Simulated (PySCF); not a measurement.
**Question.** Write Cartesian coordinates for `C[P@@](C(F)(F)F)(C[SiH3])=O` as optimised with PBE0-D3(BJ)/def2-SVP.

**Answer.** 
```
atom  x, y, z in Å
C1     1.926   -1.163    0.289
P2     0.554   -0.046    0.649
O3     0.339    0.277    2.091
C4    -0.923   -0.630   -0.215
Si5   -2.500    0.102    0.563
C6     1.044    1.457   -0.384
F7     2.201    1.961    0.043
F8     1.198    1.117   -1.675
F9     0.121    2.413   -0.327
H10    2.048   -1.316   -0.793
H11    1.730   -2.124    0.785
H12    2.844   -0.730    0.711
H13   -0.857   -0.403   -1.291
H14   -0.971   -1.727   -0.110
H15   -2.754   -0.535    1.883
H16   -2.382    1.579    0.701
H17   -3.632   -0.217   -0.360
```

Any rigid rotation of these coordinates is as good. Atoms count from 1 in this order. Of the pairs four or more bonds apart, F8···H13 is among the closest relative to their van der Waals radii: 2.58 Å, 97 % of the sum of Bondi's values. Si5 (SiH3 silicon) is tetrahedral (angles from 107.1° to 110.9°). P2 (phosphoryl phosphorus) is distorted tetrahedral (angles from 100.7° to 115.8°). The 3 C–P bonds span 1.806 Å (C1–P2, drawn single) to 1.888 Å (P2–C6, drawn single), a spread of 0.082 Å.

Bonds between heavy atoms (Å): C1–P2 1.806, P2=O3 1.493, P2–C4 1.808, C4–Si5 1.905, P2–C6 1.888, C6–F7 1.332, C6–F8 1.344, C6–F9 1.330.

Theory: PySCF, PBE0-D3(BJ)/def2-SVP geometry optimisation, gas phase.

Point group: C1 (no symmetry element, even within 0.4 Å). No PBE0-D3(BJ)/def2-SVP frequencies stand behind this structure, so it isn't proved a minimum. The numbers are those of one conformer (C1–P2–C4–Si5 160°).

Hardware: Intel Xeon 6975P-C, one thread, no GPU (shared host). Cost: 3.7 min, 0.85 GiB resident at most. That covers the optimisation of the geometry.
